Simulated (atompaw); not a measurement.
**Varying the PAW (atompaw) potential for Cm (Z = 96)**

Base potential:

atompaw 4.2.0.5 input, output lines left out:

```
Cm 96
GGA-PBE scalarrelativistic loggrid 2001 logderivrange -8 5 326
7 7 6 5 0 0
7 0 0
7 1 0
6 2 0
5 3 7
0 0 0
c
c
c
c
c
v
v
c
c
c
c
v
v
c
c
c
v
c
v
3
2.30 2.20 2.15 2.00
n
n
y
-0.7
n
y
2.55
n
custom rrkj vanderbiltortho besselshape
4 0 ultrasoft
2.30
2.00
2.00
2.30
2.30
2.30
0.95
0.95
```

All-electron outer shells of the reference configuration (PBE, scalar-relativistic, ld1.x):

| shell | level (eV) | outermost node (bohr) | outermost maximum (bohr) |
| --- | --- | --- | --- |
| 5p | -271.47 | 0.38 | 0.65 |
| 5d | -145.05 | 0.40 | 0.73 |
| 6s | -80.10 | 0.72 | 1.23 |
| 6p | -49.65 | 0.82 | 1.47 |
| 5f | -30.70 | 0.40 | 0.91 |
| 7s | -23.27 | 1.58 | 2.85 |
| 6d | -23.11 | 0.97 | 2.04 |
| 7p | -16.62 | 1.95 | 3.57 |

Cutoffs, loose and tight: the cutoffs (Ry, on a coarse ladder) from which the occupation-weighted sum of valence levels, in a spherical-Bessel basis at the reference potential, stays within 10 and 1 mRy of its value at 400 Ry. They see the waves, projectors and local potential, not the compensation charge or the core. A dash means not determined.

| change | outcome | cutoff, loose | cutoff, tight | bound ghosts |
| --- | --- | --- | --- | --- |
| base | generated | 160 Ry | 260 Ry | none |
| all radii scaled by about 0.75 (s 1.72, p 1.50, d 1.72, f 0.70 bohr); local potential ultrasoft scheme with l = 4 at 0 Ry, radius 1.60 bohr; augmentation besselshape compensation charge, radius 1.64 bohr; PAW radius 1.72 bohr; waves and projectors: custom rrkj vanderbiltortho; core correction smooth core density matched at 1.50 bohr | failed: atompaw: The overlap operator has at least one negative eigenvalue! | – | – | – |
| all radii scaled by about 0.80 (s 1.84, p 1.60, d 1.84, f 0.76 bohr); local potential ultrasoft scheme with l = 4 at 0 Ry, radius 1.72 bohr; augmentation besselshape compensation charge, radius 1.76 bohr; PAW radius 1.84 bohr; waves and projectors: custom rrkj vanderbiltortho; core correction smooth core density matched at 1.60 bohr | failed: atompaw: The overlap operator has at least one negative eigenvalue! | – | – | – |
| all radii scaled by about 0.87 (s 2.00, p 1.74, d 2.00, f 0.82 bohr); local potential ultrasoft scheme with l = 4 at 0 Ry, radius 1.88 bohr; augmentation besselshape compensation charge, radius 1.92 bohr; PAW radius 2.00 bohr; waves and projectors: custom rrkj vanderbiltortho; core correction smooth core density matched at 1.74 bohr | failed: atompaw: The overlap operator has at least one negative eigenvalue! | – | – | – |
| all radii scaled by about 1.06 (s 2.44, p 2.12, d 2.44, f 1.00 bohr); local potential ultrasoft scheme with l = 4 at 0 Ry, radius 2.28 bohr; augmentation besselshape compensation charge, radius 2.34 bohr; PAW radius 2.44 bohr; waves and projectors: custom rrkj vanderbiltortho; core correction smooth core density matched at 2.12 bohr | generated | 160 Ry | 260 Ry | none |
| all radii scaled by about 1.11 (s 2.56, p 2.22, d 2.56, f 1.06 bohr); local potential ultrasoft scheme with l = 4 at 0 Ry, radius 2.38 bohr; augmentation besselshape compensation charge, radius 2.44 bohr; PAW radius 2.56 bohr; waves and projectors: custom rrkj vanderbiltortho; core correction smooth core density matched at 2.22 bohr | generated | 160 Ry | 260 Ry | none |
| all radii scaled by about 1.16 (s 2.66, p 2.32, d 2.66, f 1.10 bohr); local potential ultrasoft scheme with l = 4 at 0 Ry, radius 2.48 bohr; augmentation besselshape compensation charge, radius 2.54 bohr; PAW radius 2.66 bohr; waves and projectors: custom rrkj vanderbiltortho; core correction smooth core density matched at 2.32 bohr | failed: atompaw: The overlap operator has at least one negative eigenvalue! | – | – | – |

(1) What comes out with this change to the base: all radii scaled by about 1.23 (s 2.84, p 2.46, d 2.84, f 1.18 bohr); local potential ultrasoft scheme with l = 4 at 0 Ry, radius 2.64 bohr; augmentation besselshape compensation charge, radius 2.72 bohr; PAW radius 2.84 bohr; waves and projectors: custom rrkj vanderbiltortho; core correction smooth core density matched at 2.46 bohr?

(2) What comes out with this change to the base: all radii scaled by about 1.28 (s 2.94, p 2.56, d 2.94, f 1.22 bohr); local potential ultrasoft scheme with l = 4 at 0 Ry, radius 2.74 bohr; augmentation besselshape compensation charge, radius 2.80 bohr; PAW radius 2.94 bohr; waves and projectors: custom rrkj vanderbiltortho; core correction smooth core density matched at 2.56 bohr?

(3) What comes out with this change to the base: all radii scaled by about 0.92 (s 2.10, p 1.84, d 2.10, f 0.88 bohr); local potential ultrasoft scheme with l = 4 at 0 Ry, radius 1.98 bohr; augmentation besselshape compensation charge, radius 2.02 bohr; PAW radius 2.10 bohr; waves and projectors: custom rrkj vanderbiltortho; core correction smooth core density matched at 1.84 bohr?

## Answers

(1) outcome: generated; cutoff, loose: 140 Ry; cutoff, tight: 230 Ry; bound ghosts: none.

(2) outcome: generated; cutoff, loose: 120 Ry; cutoff, tight: 200 Ry; bound ghosts: none.

(3) outcome: generated; cutoff, loose: 180 Ry; cutoff, tight: 300 Ry; bound ghosts: none.

Reading the sweep of the scale of all radii (base = 1) (base included, trends over the rows without a ghost): The loose cutoff falls from 180 Ry at 0.92 to 120 Ry at 1.28. A larger radius leaves more room for a smooth pseudo-wave, so fewer plane waves are needed; a smaller one forces it to follow the all-electron wave where it bends sharply. The generation fails at 0.75, 0.8, 0.87, 1.16.

Time and hardware: 10 timed runs behind this (4 unconverged or failed) lasted 10 to 12 s of wall time each (median 11 s), on one thread (processor not recorded).
